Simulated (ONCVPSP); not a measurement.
# Pseudopotential generation for Cl: ONCV, PBE, non-relativistic.

| Property | Result |
| --- | --- |
| Element | chlorine (Cl) |
| Generator | ONCVPSP 4.0.1 |
| Type | optimised norm-conserving Vanderbilt (ONCV) |
| Functional | PBE |
| Relativity | non-relativistic |
| Frozen core | [Ne] |
| Valence charge | 7 |
| Reference configuration | 3s2 3p5 |
| Partial waves | 3s: rc 1.30 bohr, ncon 3, nbas 6, qcut 5.5 1/bohr, 2 projectors, debl 1.4 Ha; 3p: rc 1.30 bohr, ncon 4, nbas 7, qcut 7.5 1/bohr, 2 projectors, debl 1.1 Ha |
| Local potential | polynomial inside 0.95 bohr (lpopt 5, dvloc0 2 Ha) |
| Core correction | none |

(1) Estimate the cutoffs (Ha) at which the residual kinetic energy of the hardest occupied pseudo-wave falls to 1 and 0.1 mHa per electron.

(2) Does the potential have ghost states?

(3) Tests: 3s2 3p4; 3s2 3p3; 3s2 3p2; 3s2 3p4.5. Which has the largest error in its energy relative to the reference configuration, and how large is it?

Results:

(1) 15 Ha and 46 Ha.

(2) No bound ghost flagged; GHOST(+) flagged for s at 189.6 eV.

(3) 3s2 3p2, with +47 meV (all-electron minus pseudo) on +77.66 eV.

Timing: the ONCVPSP run behind this took 1.9 s on one thread (processor not recorded).
